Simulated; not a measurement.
Isolated molecules relaxed with PBE0-D4/def2-TZVP; ΔE leaves out vibrations. CCSD(T)/CBS adds triple-zeta CCSD(T) − MP2 to the extrapolated MP2 energy (def2 sets, frozen cores). This one scheme is used for every species. Functionals use def2-TZVPP. B3LYP here is the variant with VWN-RPA as its local correlation; programs differ in this. One conformer a species, not always the lowest.

Reaction (ligand exchange at the Si–N bond): `C[SiH](N)CN` + HCl → `C[SiH](Cl)CN` + NH₃

Is it downhill or uphill in electronic energy at CCSD(T)/CBS, and by how much? (Estimate.)

The program gave: Downhill: ΔE = -57.3 kJ/mol.

What do these levels give: ωB97X-V, ωB97M-V, B2PLYP, r2SCAN, PBE0, B3LYP, SCS-MP2/def2-TZVPP, CCSD/def2-TZVPP, HF/def2-QZVPP, MP2/def2-QZVPP, HF/CBS(def2), MP2/CBS(def2)? (Best estimate.)

Computed: ωB97X-V -57.0, ωB97M-V -56.9, B2PLYP -56.7, r2SCAN -59.6, PBE0 -60.0, B3LYP -56.9, SCS-MP2/def2-TZVPP -55.5, CCSD/def2-TZVPP -52.9, HF/def2-QZVPP -58.4, MP2/def2-QZVPP -59.3, HF/CBS(def2) -58.4, MP2/CBS(def2) -61.0 kJ/mol.

Largest T1 diagnostic among the species: 0.009.

Wall-clock times of runs on species here (2 to 15 atoms): B97M-V/def2-TZVPP single point (2 runs), 0.7 to 1.2 s each on 2 threads; CCSD(T)/def2-TZVPP single point (4 runs), 0.25 s to 16 min each on 2 to 4 threads. They ran on various AMD EPYC and Arm Neoverse processors (where recorded). Some hosts were shared with other jobs. The program was a development build.
